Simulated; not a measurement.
At58+, configuration [Ar] 3d9 (the NIST ground configuration).

All-electron calculation, Dirac Kohn-Sham, exchange-only PBE, spin-unpolarised, spherical densities, finite nucleus; open shells fill j = l - 1/2 first; Fermi nuclear charge, rms radius 5.5391 fm. Program: a radial shooting solver on a logarithmic mesh with Libxc functionals.

Energy parts (eV):
part                   energy
total              -545068.15
kinetic             653515.09
electron-nucleus  -1276214.87
Hartree              85196.69
exchange             -7565.06

Orbitals (lengths in bohr, moments of r in powers of bohr; r(90%) holds 90 % of the orbital's charge):
| orbital | occ. | eigenvalue (eV) | r(90%) | <r> | small-component weight |
|---|---|---|---|---|---|
| 1s1/2 | 2 | -99284.99 | 0.0281 | 0.01529 | 1.06e-01 |
| 2s1/2 | 2 | -20854.18 | 0.0997 | 0.06341 | 2.48e-02 |
| 2p1/2 | 2 | -20221.23 | 0.0869 | 0.05179 | 2.49e-02 |
| 2p3/2 | 4 | -17603.54 | 0.0990 | 0.06101 | 2.17e-02 |
| 3s1/2 | 2 | -7521.527 | 0.237 | 0.1612 | 8.82e-03 |
| 3p1/2 | 2 | -7245.467 | 0.228 | 0.1516 | 8.76e-03 |
| 3p3/2 | 4 | -6618.991 | 0.249 | 0.1669 | 7.88e-03 |
| 3d3/2 | 4 | -6187.665 | 0.222 | 0.1439 | 7.71e-03 |
| 3d5/2 | 5 | -6052.588 | 0.228 | 0.1485 | 7.48e-03 |

The highest occupied level is 3d5/2 at -6052.6 eV. Summed over all electrons, <r^2> = 0.5018 bohr^2, which gives a Langevin (diamagnetic) susceptibility term of -0.397 x 10^-6 cm^3/mol. The density falls to 0.001 e/bohr^3 at r = 0.55 bohr. For comparison, the ionisation energy in NIST's Atomic Spectra Database is 6122 eV (theoretical). In exact Kohn-Sham theory the highest level is minus the ionisation energy, but local and semilocal functionals leave it too shallow, through self-interaction and a potential that decays too fast; potentials with the right tail come closer.

Beside tabulated values, note that spin-unpolarised runs miss the spin-polarisation part of the exchange energy of open shells.

Run time: the calculation behind this took 0.07 s on one thread (processor not recorded).
